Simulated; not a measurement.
Results of a calculation; reference values are marked as such.
Level of theory: Dirac Kohn-Sham, LDA (Slater exchange, Perdew-Wang correlation), spin-unpolarised, spherical densities, point nucleus; open shells fill j = l - 1/2 first (a radial shooting solver on a logarithmic mesh with Libxc functionals). Each species is in its NIST ground configuration. Rank At2+, Rn2+, Ta2+, Po2+, W2+, Hg2+, Os2+, Re2+, Pt2+, Ir2+, Pb2+, Bi2+, Tl2+, Au2+, Hf2+ by Delta-SCF ionisation energy (eV), largest first.

Answer. Hg2+ 34.988, Au2+ 33.371, Pb2+ 32.868, Pt2+ 31.742, Tl2+ 30.594, Ir2+ 30.097, Os2+ 28.431, Rn2+ 28.380, Po2+ 27.966, Re2+ 26.739, At2+ 26.372, W2+ 25.970, Bi2+ 25.768, Ta2+ 24.189, Hf2+ 22.367.

Time and hardware: 30 timed runs behind this took 0.17 to 0.2 s of wall time each (median 0.18 s), on one thread (processor not recorded).
